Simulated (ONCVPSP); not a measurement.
beryllium: ONCV pseudisation with PBE, scalar-relativistic reference atom.

Be, optimised norm-conserving Vanderbilt (ONCV), made with ONCVPSP 4.0.1 (PBE, scalar-relativistic). Core [He], reference 2s2. Waves: 2s: rc 2.15 bohr, ncon 4, nbas 8, qcut 2.4 1/bohr, 2 projectors, debl 1.2 Ha; p scattering state at 0.04 Ha: rc 2.05 bohr, ncon 5, nbas 10, qcut 4.5 1/bohr, 3 projectors, debl 1.6 Ha; d scattering state at 0.26 Ha: rc 1.95 bohr, ncon 4, nbas 7, qcut 5.6 1/bohr, 2 projectors, debl 1 Ha. Local part: polynomial inside 1.45 bohr (lpopt 5, dvloc0 1 Ha). Core correction: none.

In the p channel the program set the typed energies aside and used 0.050, 1.650, 3.250 Ha.

All-electron outer shells of the reference configuration (PBE, scalar-relativistic, ld1.x):

| shell | level (eV) | outermost node (bohr) | outermost maximum (bohr) |
| --- | --- | --- | --- |
| 1s | -106.21 | – | 0.27 |
| 2s | -5.61 | 0.59 | 2.04 |

What the tests gave:

| Quantity | Value |
| --- | --- |
| Cutoffs needed | 7.4 Ha and 33 Ha (the cutoffs (Ha) at which the residual kinetic energy of the hardest occupied pseudo-wave falls to 1 and 0.1 mHa per electron) |
| Ghost test | no bound ghost flagged; no localised positive-energy state flagged |
| Configuration tests | 1 of 4 tests not solved or not reliable |

Generation and tests took about 3.1 s on one core of a shared server CPU.
